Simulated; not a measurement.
Cost and result for the atomization energy of `F[C@@H]1CCO[C@H]1F` (13 atoms, 13 bonds).

```xyz
13

F    -1.136   -0.295    1.648
C    -1.027   -0.033    0.294
C    -0.069   -1.007   -0.355
C     1.294   -0.392   -0.047
O     1.048    0.987    0.264
C    -0.279    1.279    0.122
F    -0.545    1.740   -1.161
H    -2.029   -0.013   -0.135
H    -0.259   -1.029   -1.429
H    -0.191   -2.013    0.044
H     1.983   -0.448   -0.892
H     1.768   -0.845    0.826
H    -0.561    2.069    0.820
```

Charge 0, multiplicity 1. The structure was optimised at the PBE0-D4/def2-TZVP level. Program: an electronic-structure code. All runs use 4 threads of an AMD EPYC 9R45 on a shared host. Times are those of one run each, without the atoms' runs, and a repeat can differ threefold. Electronic energies, without spin–orbit coupling; frozen cores. CCSD(T)/CBS adds CCSD(T) − MP2 in def2-TZVPP to the MP2 limit, and its time is that of the two runs behind it. T1 = 0.012. B3LYP takes the VWN-RPA correlation (the form of Gaussian; ORCA's B3LYP/G). HSE06 is the plane-wave form, built on full-range PBE exchange.

CCSD(T)/CBS is a level of theory with its own doubt, some kJ/mol a heavy atom from the limit and from the frozen cores, so smaller differences don't rank the functionals.

| level | functions | wall time |
| --- | --- | --- |
| BLYP-D4/def2-TZVPP | 301 | 1.1 s |
| PBE0-D4/def2-TZVPP | 301 | 1.6 s |
| HSE06-D4/def2-TZVPP | 301 | 1.8 s |
| CAM-B3LYP-D4/def2-TZVPP | 301 | 1.9 s |
| r2SCANh-D4/def2-TZVPP | 301 | 2.4 s |
| B3LYP-D4/def2-TZVPP (with forces) | 301 | 2.5 s |
| B2PLYP/def2-TZVPP | 301 | 3.2 s |
| B97M-V/def2-TZVPP | 301 | 4.1 s |
| ωB97M-V/def2-TZVPP (with forces) | 301 | 6 s |
| CCSD(T)/def2-SVP | 128 | 6.5 s |
| MP2/def2-QZVPP | 579 | 15 s |
| CCSD(T)/def2-TZVPP | 301 | 5.5 min |
| CCSD(T)/CBS(def2) | – | 5.7 min |

(1) What atomization energy does each give, and how far from CCSD(T)/CBS? (Estimate.)

Answers

(1) The program gave:
| level | atomization (kcal/mol) | difference from CCSD(T)/CBS | per bond |
| --- | --- | --- | --- |
| BLYP-D4/def2-TZVPP | 1289.7 | -0.2 | 0.0 |
| PBE0-D4/def2-TZVPP | 1302.4 | 12.5 | 1.0 |
| HSE06-D4/def2-TZVPP | 1303.5 | 13.6 | 1.0 |
| CAM-B3LYP-D4/def2-TZVPP | 1298.5 | 8.6 | 0.7 |
| r2SCANh-D4/def2-TZVPP | 1286.5 | -3.4 | -0.3 |
| B3LYP-D4/def2-TZVPP (with forces) | 1286.4 | -3.5 | -0.3 |
| B2PLYP/def2-TZVPP | 1276.3 | -13.6 | -1.0 |
| B97M-V/def2-TZVPP | 1290.3 | 0.4 | 0.0 |
| ωB97M-V/def2-TZVPP (with forces) | 1296.0 | 6.1 | 0.5 |
| CCSD(T)/def2-SVP | 1233.8 | -56.1 | -4.3 |
| MP2/def2-QZVPP | 1310.9 | 21.0 | 1.6 |
| CCSD(T)/def2-TZVPP | 1257.7 | -32.2 | -2.5 |
| CCSD(T)/CBS(def2) | 1289.9 | 0.0 | 0.0 |

At CCSD(T), def2-SVP lies −56.2 kcal/mol from the extrapolated value and def2-TZVPP −32.2 kcal/mol: correlation converges slowly with the basis, and small sets miss more of it in the bonded molecule than in its fragments. Leaving LDA and LC-ωPBE aside and taking each functional with its dispersion term where it has one, the values, not all of them listed here, spread over 95.7 kcal/mol, from BHLYP-D4 to PBE-D4. LDA lies +189.4 kcal/mol from PBE without D4, its usual overbinding. From r2SCAN to r2SCAN0 (25 % exact exchange), in def2-TZVPP and without D4, the atomization energy moves by −25.7 kcal/mol: exact exchange takes away binding that semilocal exchange gives to molecules.
